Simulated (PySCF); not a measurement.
Gas-phase reaction: 2 TaCl₄NH₂ + N₂H₂ = 2 TaCl₃NH + 2 NH₂ + Cl₂

Method: PySCF energies plus ideal-gas RRHO corrections (1 bar). † marks an energy on the PBE0/def2-TZVP geometry and frequencies; other levels use their own. MP2 and CCSD(T) freeze the core. Open shells (unrestricted): NH₂ (multiplicity 2); the rest are closed-shell singlets. B3LYP is the form with VWN-RPA correlation. Ta: scalar-relativistic def2 core potential, no spin-orbit coupling. TaCl₄NH₂, TaCl₃NH: computed as isolated molecules; such fragments, hydroxides, amides, oligomers or adducts are transient or little studied in the gas. MP2 isn't extrapolated to the basis-set limit. CCSD(T) isn't extrapolated to the basis-set limit.

```
level              ΔH°(298 K), kJ
-----------------  --------------
B3LYP/def2-TZVP†              544
CCSD(T)/def2-SVP†      (withheld)
HF/def2-TZVP†          (withheld)
MP2/def2-TZVPP†               578
PBE/def2-SVP                  646
PBE0/def2-SVP†         (withheld)
PBE0/def2-TZVP                576
```

Question: Fill in the missing entries.

Answer: 
- CCSD(T)/def2-SVP†, ΔH°(298 K), kJ: 592
- HF/def2-TZVP†, ΔH°(298 K), kJ: 423
- PBE0/def2-SVP†, ΔH°(298 K), kJ: 630
